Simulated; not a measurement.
Gas-phase electronic energies from the program, PBE0-D4/def2-TZVP geometries. CCSD(T)/CBS is the MP2 limit (def2-TZVPP, def2-QZVPP) plus CCSD(T) − MP2 in def2-TZVPP, frozen cores. DFT in def2-TZVPP. B3LYP here is the variant with VWN-RPA as its local correlation; programs differ in this. Each species was taken in one conformer, which may not be the lowest.

`N[Si](N)([SiH3])Cl` + `FCS` → `FCS[SiH3]` + `N[SiH](N)Cl`  (cleavage of the Si–Si bond)

`N[Si](N)([SiH3])Cl`:

```xyz
12

N    -1.409   -0.752    0.837
Si   -0.458    0.268   -0.138
N    -0.735   -0.204   -1.754
Si    1.732    0.217    0.690
Cl   -0.984    2.284   -0.132
H    -2.376   -0.914    0.599
H    -1.254   -0.808    1.830
H    -0.598    0.449   -2.507
H    -0.578   -1.157   -2.039
H     2.335   -1.133    0.504
H     1.760    0.540    2.144
H     2.567    1.211   -0.035
```

`FCS`:

```xyz
6

F     1.121   -0.422   -0.950
C    -0.009    0.174   -0.441
S     0.052    0.392    1.333
H    -0.869   -0.432   -0.727
H    -0.096    1.174   -0.870
H    -0.199   -0.886    1.655
```

`FCS[SiH3]`:

```xyz
9

F    -0.447   -1.318    1.570
C     0.625   -0.506    1.294
S     1.118   -0.571   -0.438
Si   -0.520    0.493   -1.311
H     0.361    0.514    1.580
H     1.483   -0.852    1.873
H    -0.096    0.812   -2.696
H    -1.767   -0.309   -1.340
H    -0.756    1.736   -0.530
```

`N[SiH](N)Cl`:

```xyz
9

N    -1.176    0.392    0.752
Si   -0.085    0.062   -0.507
N     1.430   -0.258    0.187
Cl   -0.981   -1.492   -1.545
H    -2.163    0.239    0.639
H    -0.966    1.087    1.450
H     0.155    1.103   -1.535
H     2.266   -0.199   -0.371
H     1.520   -0.934    0.929
```

```
             level  ΔE (kJ/mol)  difference from CCSD(T)/CBS
            PBE-D4        -44.9                         14.1
         revPBE-D4        -45.9                         13.1
           BLYP-D4        -49.9                          9.1
           PBE0-D4        -50.0                          9.0
          B3LYP-D4        -53.7                          5.3
        r2SCANh-D4        -56.5                          2.5
        r2SCAN0-D4        -58.0                          1.0
          BHLYP-D4        -59.3                         -0.3
      CAM-B3LYP-D4        -56.5                          2.5
              BLYP        -53.3                          5.7
            r2SCAN        -56.3                          2.7
             B3LYP        -57.0                          2.0
RPA@PBE/def2-TZVPP        -55.6                          3.4
    MP2/def2-QZVPP        -66.8                         -7.8
SCS-MP2/def2-QZVPP        -66.5                         -7.5
      HF/CBS(def2)        -70.2                        -11.2
       CCSD(T)/CBS        -59.0                            0
```

Largest T1 diagnostic among the species: 0.012.

At CCSD(T), def2-SVP lies +3.9 kJ/mol from the extrapolated value and def2-TZVPP +1.8 kJ/mol. Leaving LDA and LC-ωPBE aside and taking each functional with its dispersion term where it has one, the values, not all of them listed here, spread over 16.3 kJ/mol, from ωB97M-V to PBE-D4. From BLYP to BHLYP (50 % exact exchange), in def2-TZVPP and without D4, ΔE moves by −9.9 kJ/mol.

CCSD(T)/CBS has its own doubt, a few kJ/mol and more with outer-core shells, so smaller differences from it don't rank the levels.

Wall-clock times of runs on species here (6 to 12 atoms): revPBE-D4/def2-TZVPP single point (4 runs), 1.1 to 3.1 s each; LC-wPBE/def2-TZVPP single point (3 runs), 1.4 to 3.7 s each; PBE0-D4/def2-TZVPP single point (4 runs), 1.4 to 5.5 s each; r2SCAN0-D4/def2-TZVPP single point (4 runs), 2.4 to 8 s each; MP2/def2-QZVPP single point (4 runs), 7 to 31 s each; PBE0-D4/def2-TZVP vibrational analysis (4 runs), 38 s to 3.4 min each. They ran on 2 to 4 threads of Arm Neoverse V1 (where recorded). Some hosts were shared with other jobs. The program was a development build.
